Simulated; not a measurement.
Reactions of `CB([SiH3])CF`.

Gas-phase electronic energies from the program, PBE0-D4/def2-TZVP geometries. CCSD(T)/CBS is the MP2 limit (def2-TZVPP, def2-QZVPP) plus CCSD(T) − MP2 in def2-TZVPP, frozen cores. This one scheme is used for every species. def2 core potentials past Kr. For Sn outer-core shells are correlated without core-valence functions, which leaves a few kJ/mol of doubt a bond. One conformer a species, not always the lowest. Close contacts that the SMILES don't draw, and that count in the energies: Cl···B 2.32 Å in `CB([SiH3])CCl`.

(1) Order these by ΔE at CCSD(T)/CBS, lowest first. (An estimate is asked.)
A. `CB([SiH3])CF` + H₂S → `CB([SiH3])S` + `CF`
B. `CB([SiH3])CF` + `N=CF` → `F/C=N/[SiH3]` + `CBCF`
C. `CB([SiH3])CF` + NH₃ → `NB([SiH3])CF` + CH₄
D. `CB([SiH3])CF` + HCl → `CB([SiH3])CCl` + H–F
E. `CB([SiH3])CF` + H₂ → `CB[SiH3]` + `CF`
F. `CB([SiH3])CF` + `N[CH2][SnH3]` → `NB([SiH3])CF` + `C[CH2][SnH3]`
G. `CB([SiH3])CF` + `CBCl` → `CB([SiH3])Cl` + `CBCF`
H. `CB([SiH3])CF` + `C[S][Sn][OH]` → `C[S][Sn][O][SiH3]` + `CBCF`

Largest T1 diagnostic: 0.016, for `C[S][Sn][OH]`.

## Answers

(1) F (-1.91 eV), C (-1.50 eV), H (-1.28 eV), A (-0.99 eV), B (-0.63 eV), D (-0.39 eV), E (-0.11 eV), G (+0.05 eV).

Wall times of runs on species here: PBE0-D4/def2-TZVP vibrational analysis (17 runs), 0.15 s to 7.9 min each. They ran on 2 to 4 threads of various AMD EPYC, Arm Neoverse and Intel Xeon processors (where recorded). Some shared hosts; development build.
